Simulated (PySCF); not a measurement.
Species: Ti(C5H4Me)I3, C₆H₇I₃Ti (singlet state).
Geometry (PBE0-D3(BJ)/def2-SVP, Å), atoms numbered from 1 in this order:
```
atom  x, y, z in Å
Ti1   -0.3607   -0.4121   -1.3388
C2     0.3972    0.4871    0.6872
C3     1.3136    1.6626    0.7304
C4    -1.0241    0.5223    0.6974
C5    -1.5090   -0.8035    0.6409
C6    -0.3902   -1.6759    0.6129
C7     0.7781   -0.8829    0.6489
H8     2.2805    1.4281    0.2649
H9     1.4985    1.9582    1.7759
H10    0.8774    2.5246    0.2063
H11   -1.6348    1.4222    0.7215
H12   -2.5545   -1.1023    0.5875
H13   -0.4281   -2.7613    0.5412
H14    1.8014   -1.2523    0.6261
I15    1.9611   -0.6272   -2.4656
I16   -1.2899    1.7713   -2.3759
I17   -1.7451   -2.2595   -2.5004
```

The calculation used TDDFT PBE0/def2-SVPD, vertical, gas phase, core orbitals frozen in the response, def2 core potentials past Kr (PySCF 2.14.0, density-fitted response routines). Spin–orbit coupling is left out.

```
state  E (eV)  ν̃ (cm⁻¹)       f   main configurations (H = HOMO, L = LUMO)
   S1    2.54      20510  0.0001                   H→L+1 (56%), H-1→L (43%)
   S2    2.60      20950  0.0022                                  H→L (94%)
   S3    2.61      21060  0.0023                   H-1→L (51%), H→L+1 (37%)
   S4    2.64      21280  0.0035                              H-1→L+1 (94%)
   S5    2.79      22480  0.0003                 H→L+2 (50%), H-2→L+1 (48%)
   S6    2.79      22540  0.0006                 H-2→L (51%), H-1→L+2 (46%)
   S7    2.94      23730  0.0001                              H-2→L+2 (98%)
   S8    3.06      24680   0.056                 H→L+2 (43%), H-2→L+1 (39%)
   S9    3.08      24830   0.064                 H-1→L+2 (47%), H-2→L (37%)
  S10    3.41      27530  0.0019      H-3→L (49%), H-4→L (20%), H-8→L (18%)
  S11    3.48      28070  0.0017   H-3→L+1 (58%), H-5→L (22%), H-8→L+1 (8%)
  S12    3.51      28300  0.0009  H-5→L+1 (61%), H-7→L+1 (18%), H-4→L (16%)
  S13    3.56      28730  0.0091                   H-4→L (51%), H-3→L (19%)
  S14    3.57      28760  0.0071               H-4→L+1 (56%), H-3→L+2 (13%)
```

Triplets, Tamm–Dancoff:

| state | E (eV) | λ (nm) | main configurations (H = HOMO, L = LUMO) |
| --- | --- | --- | --- |
| T1 | 2.40 | 515.8 | H→L+1 (86%) |
| T2 | 2.41 | 514.8 | H-1→L (81%) |
| T3 | 2.41 | 513.5 | H→L (49%), H-2→L (18%), H-1→L+1 (17%) |
| T4 | 2.48 | 499.4 | H-1→L+1 (65%), H→L (30%) |

The lowest singlet lies at 2.54 eV (488 nm, visible) and is dark (f under 0.0005); its leading configuration is HOMO→LUMO+1 (56%). The strongest level in the table is S9 at 3.08 eV (403 nm, f = 0.064). S5/S6 and S13/S14 lie within about 0.01 eV of each other in each set. For S1 the Löwdin share of titanium is at most 5% in HOMO and 68% in LUMO+1 (ligand-to-metal charge transfer by this measure); for S9 the Löwdin share of titanium is at most 6% in HOMO-1 and 75% in LUMO+2 (ligand-to-metal charge transfer by this measure). The listed states span 1.02 eV, and the widest gap between neighbours is 0.34 eV (S9 to S10). Of the 14 states listed, 2 reach f = 0.01 and 3 stay under 0.0005. Weighted by f, the mean energy of these states is 3.11 eV. 9 computed singlets (S1 to S9) lie in the visible range (380 to 750 nm), the largest f among them at 403 nm, f = 0.064; light of that wavelength is violet, and its complementary colour is yellow-green; a Tamm–Dancoff triplet lies at 516 nm, without intensity as long as spin–orbit coupling is left out. Orbitals of the list HOMO-3 to LUMO+2 that lie within 0.01 eV of each other are written together with a slash and their weights summed (≥ marks a lower bound); for degenerate orbitals outside that list single weights are arbitrary. The window holds the lowest 15 singlets. The highest level found (3.72 eV, f 0.018 so far) is left out, since the window may have cut off a degenerate partner.

Run time: the TDDFT PBE0/def2-SVPD run behind this (17 atoms in its input) took 2.4 min (wall time) on 2 threads of AMD EPYC 9R45, with a peak memory of 2.1 GiB. The host was shared, so the time is rough.
